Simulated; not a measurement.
Total energies of InCl2(CCH) (C₂HCl₂In) from the program at PBE-D4/def2-TZVP, gas phase (1 Eh = 27.2114 eV = 2625.5 kJ/mol). The reference geometry is relaxed at r2SCAN-D4/def2-SVP.

```xyz
6

In    0.433    0.790    0.792
Cl   -0.704    1.359    2.746
Cl    2.476    1.878    0.515
C    -0.310   -0.568   -0.579
C    -0.753   -1.375   -1.381
H    -1.142   -2.084   -2.092
```

```json
{"state": "charge 0 singlet", "geometry": "reference", "energy (Eh)": "-1186.96888"}
{"state": "charge 1 doublet", "geometry": "reference", "energy (Eh)": "-1186.59357"}
{"state": "charge 1 doublet", "geometry": "relaxed at r2SCAN-D4/def2-SVP", "energy (Eh)": "-1186.59369"}
{"state": "free In atom (doublet)", "geometry": "–", "energy (Eh)": "-190.11735"}
{"state": "free Cl atom (doublet)", "geometry": "–", "energy (Eh)": "-459.95840"}
{"state": "free C atom (triplet)", "geometry": "–", "energy (Eh)": "-37.79597"}
{"state": "free H atom (doublet)", "geometry": "–", "energy (Eh)": "-0.49962"}
```

In the def2 sets In takes a core potential; there is no spin–orbit coupling.

(1) Work out the vertical ionisation energy to the doublet.

(2) How much does the charge 1 doublet relax, and what is the adiabatic ionisation energy?

(3) What is the binding energy per atom against free atoms?

(1) E(charge 1 doublet) − E(charge 0 singlet) = -1186.59357 − (-1186.96888) = 0.37531 Eh = 10.21 eV. For comparison, −ε of the highest occupied level is 7.57 eV at this level, 2.64 eV less.

(2) Relaxation: -1186.59357 − (-1186.59369) = 0.00012 Eh = 0.00 eV. Adiabatic ionisation energy: 0.37519 Eh = 10.21 eV, without zero-point energy. 

(3) Atoms: 1 × (-190.11735) + 2 × (-459.95840) + 2 × (-37.79597) + 1 × (-0.49962) = -1186.12571 Eh. Binding: -1186.12571 − (-1186.96888) = 0.84317 Eh = 22.94 eV, or 3.82 eV for each of 6 atoms (no zero-point energy, no counterpoise term).

At PBE-D4/def2-TZVP the gap within one spin of the charge 1 doublet nearly closes, so an electron or hole may be smeared out by delocalisation error. At PBE-D4/def2-TZVP the gap within one spin of the relaxed charge 1 doublet nearly closes, so an electron or hole may be smeared out by delocalisation error.

Timing: 3 timed runs behind this (PBE-D4/def2-TZVP single point; inputs of 6 atoms) took 2 to 8 s of wall time each, on 4 threads of Arm Neoverse V2. Launch command: `dft run in.yaml --threads 4 --pin off --events-out ev --progress --plain --max-ram 3916MiB`. The hosts were shared, and the program was a development build.
